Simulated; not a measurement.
The numbers below are computed, except where a source is named.
The plutonium ion Pu+, configuration [Rn] 5f6 7s1. Level of theory: Dirac Kohn-Sham, exchange-only PBE, spin-unpolarised, spherical densities, finite nucleus; open shells fill j = l - 1/2 first; Fermi nuclear charge, rms radius 5.8948 fm (a radial shooting solver on a logarithmic mesh with Libxc functionals).

Unscreened Slater integrals over Kohn-Sham orbitals (eV). Large and small components are both included. Empty in this configuration: 5f7/2.

| integral | value |
|---|---|
| F0(5f5/2,5f5/2) | 17.802 |
| F2(5f5/2,5f5/2) | 8.5376 |
| F4(5f5/2,5f5/2) | 5.4798 |
| F0(5f5/2,7s1/2) | 7.9524 |
| G3(5f5/2,7s1/2) | 0.58434 |
| F0(5f5/2,6p3/2) | 14.606 |
| F2(5f5/2,6p3/2) | 6.4566 |
| G2(5f5/2,6p3/2) | 4.4955 |
| G4(5f5/2,6p3/2) | 3.2467 |
| F0(5f5/2,6p1/2) | 16.160 |
| G2(5f5/2,6p1/2) | 5.8890 |
| F0(5f5/2,5f7/2) | 17.426 |
| F2(5f5/2,5f7/2) | 8.3206 |
| F4(5f5/2,5f7/2) | 5.3307 |
| G2(5f5/2,5f7/2) | 8.3103 |
| G4(5f5/2,5f7/2) | 5.3257 |
| G6(5f5/2,5f7/2) | 3.8753 |
| F0(7s1/2,7s1/2) | 6.3355 |
| F0(7s1/2,6p3/2) | 7.7409 |
| G1(7s1/2,6p3/2) | 0.93642 |
| F0(7s1/2,6p1/2) | 7.8740 |
| G1(7s1/2,6p1/2) | 0.51626 |
| F0(7s1/2,5f7/2) | 7.9132 |
| G3(7s1/2,5f7/2) | 0.64672 |
| F0(6p3/2,6p3/2) | 13.179 |
| F2(6p3/2,6p3/2) | 7.1674 |
| F0(6p3/2,6p1/2) | 14.097 |
| G2(6p3/2,6p1/2) | 7.1797 |
| F0(6p3/2,5f7/2) | 14.400 |
| F2(6p3/2,5f7/2) | 6.4504 |
| G2(6p3/2,5f7/2) | 4.6212 |
| G4(6p3/2,5f7/2) | 3.3147 |
| F0(6p1/2,6p1/2) | 15.324 |
| F0(6p1/2,5f7/2) | 15.889 |
| G4(6p1/2,5f7/2) | 4.2038 |
| F0(5f7/2,5f7/2) | 17.069 |
| F2(5f7/2,5f7/2) | 8.1221 |
| F4(5f7/2,5f7/2) | 5.1958 |
| F6(5f7/2,5f7/2) | 3.7778 |

The run behind this took 0.26 s of wall time on one thread (processor not recorded).
